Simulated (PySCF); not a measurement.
Structure problem from calculated spectra and properties.

Formula: C6H14P; charge +1.

| Quantity | Value |
| --- | --- |
| 13C NMR | chemical shifts (computed TMS as zero) by class: 164.8 (1 C), 112.1 (1 C), 36.6 (1 C), 26.0 (3 C) ppm [GIAO PBE0/pcSseg-1] |
| 1H NMR | chemical shifts (computed TMS as zero) by class: 7.54 (1 H), 7.20 (1 H), 6.28 (1 H), 5.87 (2 H), 1.58 (9 H) ppm [GIAO PBE0/pcSseg-1] |
| UV, first state | lowest singlet excitation: 6.63 eV (187 nm, f = 0.237) [TDDFT B3LYP/def2-SVPD] |
| XPS | P2p3/2 143.1, C1s 294.8 (×3), C1s 295.5, C1s 295.7, C1s 295.7, P1s 2156.7 eV [ΔSCF SCAN, pcX-2 on the ionised atom, pcseg-1 elsewhere, spin-free X2C, 2p3/2 from a spin–orbit splitting computed afterwards within the 2p shell] |
| NMR, other nuclei | isotropic shieldings of nuclei other than C and H, by class: 329 (1 P) ppm [GIAO PBE0/pcSseg-1] |
| Triplet | lowest triplet excitation (Tamm–Dancoff): 4.26 eV [TDA B3LYP/def2-SVPD] |
| Polarisability | 92.9 au [B3LYP/def2-SVPD] |
| Rotational structure | rotational constants A, B, C: 3.477, 1.311, 1.275 GHz [PBE0-D3(BJ)/def2-SVP] |
| Valence photoelectron | vertical ionisation energy: 14.77 eV [ΔSCF B3LYP/def2-SVPD] |

The electronic properties come from PySCF, for the isolated species, density fitting. Levels stand in brackets. NMR shifts are as computed; neighbouring signals can stand in another order in a measured spectrum. Geometry: PBE0-D3(BJ)/def2-SVP, one conformer, isolated ion. Each NMR value is the plain mean over a class of atoms that symmetry, rotation or inversion makes alike.

Question: Give a SMILES that accounts for the data.

Answer: Numbering: `[CH2:1]=[CH:2][PH2+:3][C:4]([CH3:5])([CH3:6])[CH3:7]`. 6 carbons fall into 4 classes; from least to most shielded: terminal =CH2 carbon [C1] (164.8 ppm), alkene CH carbon [C2] (112.1 ppm), sp3 carbon bound to phosphorus [C4] (36.6 ppm), methyl carbon [C5/C6/C7] (26.0 ppm, 3 C, up to 2.0 ppm apart in this geometry). Hydrogen classes from least to most shielded: 1 H on a terminal =CH2 carbon, C1 (7.54 ppm), 1 H on a terminal =CH2 carbon, C1 (7.20 ppm), 1 H on an alkene CH carbon, C2 (6.28 ppm), 2 H on a phosphonium phosphorus, P3 (5.87 ppm), 9 H on 3 methyl carbons, C5/C6/C7 (1.58 ppm, a mean of values up to 0.7 ppm apart in this geometry). The other shieldings belong to: 329 ppm, phosphonium phosphorus [P3]. The core levels belong to: P2p3/2 143.1 eV, phosphonium phosphorus [P3]; C1s 294.8 eV, methyl carbon [C5/C6/C7]; C1s 295.5 eV, terminal =CH2 carbon [C1]; C1s 295.7 eV, alkene CH carbon [C2]; C1s 295.7 eV, sp3 carbon bound to phosphorus [C4]; P1s 2156.7 eV, phosphonium phosphorus [P3]. One atom of each topological class was ionised and stands for its class. The hole state at 295.5 eV has ⟨S²⟩ = 0.84 against 0.75, so that value is less sure. The first electron is taken from the HOMO, whose largest Löwdin shares are 0.34 on the alkene CH carbon, 0.30 on the terminal =CH2 carbon, 0.08 on the phosphonium phosphorus and 0.07 on the sp3 carbon bound to phosphorus. The optimised geometry has point group C1 and is an asymmetric top. Structure: `C=C[PH2+]C(C)(C)C`. Computed isomers that give other values at the same levels: `CC[C@@H]1[C@H](C)[P@H+]1C` (13C chemical shifts (computed TMS as zero) by class: 37.6 (1 C), 29.6 (1 C), 21.2 (1 C), 15.3 (1 C), 11.4 (1 C), 1.1 (1 C) ppm); `CC(C)[C@@H]1C[P@@H+]1C` (rotational constant A: 3.332 GHz; this holds for the one conformer computed); `C[PH+](C)C1CCC1` (core binding energies: P2p3/2 142.9, C1s 294.3, C1s 294.8 (×2), C1s 295.4, C1s 295.8 (×2), P1s 2156.6 eV). The assignments are read from this structure; whether some other isomer fits the data as well wasn't checked.

Shape of the structure used: `[CH2:1]=[CH:2][PH2+:3][C:4]([CH3:5])([CH3:6])[CH3:7]`: C1–C2–P3–C4 117°, C2–P3–C4–C5 -61°.

Run times: 7 timed runs behind this (inputs of 21 atoms) took 34 s to 7.4 min of wall time each (median 89 s), on one thread of various Arm Neoverse and Intel Xeon processors. For example: PBE0/pcSseg-1 NMR shielding (2 runs), 34 to 36 s each; PBE0-D3(BJ)/def2-SVP geometry optimisation (2 runs), 58 to 89 s each; TDDFT B3LYP/def2-SVPD, 7.4 min. The times give a sense of scale, and aren't a controlled comparison. The hosts were shared with other jobs.
